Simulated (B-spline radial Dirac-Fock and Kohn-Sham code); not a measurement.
## K emission of Db⁴⁺

System: Db⁴⁺, configuration [Rn] 5f14 6d1 (predicted ground configuration).

Method: one-electron (LDA, Dirac) transition rates at Dirac-Fock energies. Computed with a radial B-spline solver.

| line | multipole | energy (eV) | rate (s⁻¹) | share (%) |
| --- | --- | --- | --- | --- |
| K-L1 | M1 | 128839.6 | 7.57e+14 | 0.325 |
| Kα2 | E1 | 129858.2 | 7.18e+16 | 30.9 |
| Kα1 | E1 | 137333.9 | 1.07e+17 | 45.9 |
| K-M1 | M1 | 152268.7 | 2.45e+14 | 0.105 |
| Kβ3 | E1 | 152737.4 | 1.24e+16 | 5.32 |
| Kβ1 | E1 | 154531.0 | 2.54e+16 | 10.9 |
| Kβ5'' | E2 | 155244.4 | 5.84e+14 | 0.251 |
| Kβ5' | E2 | 155571.3 | 6.08e+14 | 0.261 |
| K-N1 | M1 | 158369.3 | 7.50e+13 | 0.0323 |
| Kβ2'' | E1 | 158590.5 | 3.19e+15 | 1.37 |
| Kβ2' | E1 | 159091.7 | 7.02e+15 | 3.02 |
| K-N4 | E2 | 159435.0 | 1.89e+14 | 0.0811 |
| K-N5 | E2 | 159521.2 | 1.98e+14 | 0.0853 |
| K-O2 | E1 | 160247.1 | 8.66e+14 | 0.372 |
| K-O3 | E1 | 160380.1 | 1.90e+15 | 0.815 |
| K-O4 | E2 | 160520.5 | 4.67e+13 | 0.0201 |
| K-O5 | E2 | 160540.2 | 4.85e+13 | 0.0209 |
| K-P2 | E1 | 160671.2 | 1.65e+14 | 0.0708 |
| K-P3 | E1 | 160695.9 | 3.26e+14 | 0.140 |

The listed lines hold 100.0 % of the radiative rate. The radiative width is 153 eV in the length form and 157 eV in the velocity form; the two differ because the transition energies are not eigenvalue differences of the potential that gave the orbitals. Kα2/Kα1 is 0.673 and Kβ/Kα is 0.298.
